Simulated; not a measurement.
`CSC#C[SeH]` + H₂ → `C#C[SeH]` + CH₃SH at 600 K and 1 bar (hydrogenolysis of a C–S bond).

Calculated with an electronic-structure code (gas phase, PBE0-D4/def2-TZVP geometries, no zero-point term in ΔE). CCSD(T)/CBS adds triple-zeta CCSD(T) − MP2 to the extrapolated MP2 energy (def2 sets, frozen cores). This one scheme is used for every species. For Se outer-core shells are correlated without core-valence functions, which leaves a few kJ/mol of doubt a bond. Scalar relativity is left out up to krypton. Each species was taken in one conformer, which may not be the lowest.

```
     species  CCSD(T)/CBS energy (Eh)  H − E (kJ/mol)  S (J/(mol·K))
`CSC#C[SeH]`              -2914.96388           206.4          444.6
          H₂                 -1.17544            43.9          150.8
  `C#C[SeH]`              -2477.92583           103.2          325.9
       CH₃SH               -438.22835           152.3          296.8
```

H − E and S are ideal-gas, rigid-rotor, harmonic terms from PBE0-D4/def2-TZVP, for one conformer and one mirror image of each species. For small species the MP2-based limit differs from directly extrapolated CCSD(T) by up to some mEh (0.8 for H₂); such offsets cancel only in part. 1 Eh = 2625.50 kJ/mol, R = 8.31446 J/(mol·K).

Problem. By hand: ΔE, ΔH, ΔS and ΔG.

Solution. ΔE = (-2477.92583) + (-438.22835) − (-2914.96388) − (-1.17544) = -0.01486 Eh = -39.0 kJ/mol. Δ(H − E) = 103.2 + 152.3 − 206.4 − 43.9 = 5.2, so ΔH = -33.8 kJ/mol. ΔS = 325.9 + 296.8 − 444.6 − 150.8 = 27.3 J/(mol·K). ΔG = -33.8 − 600 × (27.3)/1000 = -50.2 kJ/mol.

Problem. By hand: the equilibrium constant, and the temperature at which ΔG would vanish if ΔH and ΔS stayed fixed.

Solution. log₁₀ K = −ΔG/(RT ln 10) = 4.4. ΔH and −TΔS have one sign here, so there is no such temperature.

TΔS isn't small against ΔH here. A doubt of 5 kJ/mol in ΔE shifts log₁₀ K by 0.4 here. Other conformers and mirror images would add mixing entropy, several J/(mol·K) or more a flexible species. These are equilibria of isolated gas molecules and say nothing of rates. Largest T1 diagnostic: 0.012 (customary marks: 0.02 for closed shells, 0.045 for open ones).

Wall-clock times of runs on species here (2 to 9 atoms): PBE0-D4/def2-TZVP relaxation (4 runs), 0.15 to 37 s each; PBE0-D4/def2-TZVP vibrational analysis (4 runs), 0.15 s to 2.4 min each. They ran on 2 to 4 threads of AMD EPYC 7B13 or Intel Xeon 6975P-C (where recorded). Some hosts were shared with other jobs. The program was a development build.
